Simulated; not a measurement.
Mulliken charges of CH5AlBN (`[NH2][Al]1[BH][CH2]1`) from r2SCAN/def2-TZVPP (PBE0-D4/def2-TZVP geometry).

```json
{"atom": "N1", "x (Å)": "-0.735", "y (Å)": "1.527", "z (Å)": "-1.174", "charge (e)": "-0.458"}
{"atom": "Al2", "x (Å)": "0.466", "y (Å)": "0.358", "z (Å)": "-0.622", "charge (e)": "0.315"}
{"atom": "B3", "x (Å)": "1.357", "y (Å)": "-1.083", "z (Å)": "0.366", "charge (e)": "-0.064"}
{"atom": "C4", "x (Å)": "0.024", "y (Å)": "-1.015", "z (Å)": "0.967", "charge (e)": "-0.280"}
{"atom": "H5", "x (Å)": "-0.686", "y (Å)": "2.004", "z (Å)": "-2.060", "charge (e)": "0.156"}
{"atom": "H6", "x (Å)": "-1.541", "y (Å)": "1.841", "z (Å)": "-0.657", "charge (e)": "0.155"}
{"atom": "H7", "x (Å)": "2.362", "y (Å)": "-1.603", "z (Å)": "0.717", "charge (e)": "0.016"}
{"atom": "H8", "x (Å)": "-0.900", "y (Å)": "-0.569", "z (Å)": "0.547", "charge (e)": "0.076"}
{"atom": "H9", "x (Å)": "-0.258", "y (Å)": "-1.507", "z (Å)": "1.899", "charge (e)": "0.084"}
```

Task: By hand: the dipole of these point charges (1 e Å = 4.8032 D).

Result: Σ q r = (-0.008, 0.169, -0.163) e Å, of length 0.235 e Å = 1.13 D.

Task: How does the dipole of the full density compare? (An estimate is asked.)

Result: the program gave: (-0.420, 0.501, -0.244) e Å, 3.35 D; the point charges give 0.34 times that, at 39° from its direction.

Point charges leave out the atoms' own dipoles, such as those of lone pairs, and Mulliken's split depends on the basis, so the two needn't agree.

Wall times of runs on this molecule (9 atoms): PBE0-D4/def2-TZVPP single point, 2.6 s; PBE0-D4/def2-TZVP relaxation, 30 s; PBE0-D4/def2-TZVP vibrational analysis, 98 s. They ran on 2 threads of Arm Neoverse V2. The hosts were shared, and the program was a development build.
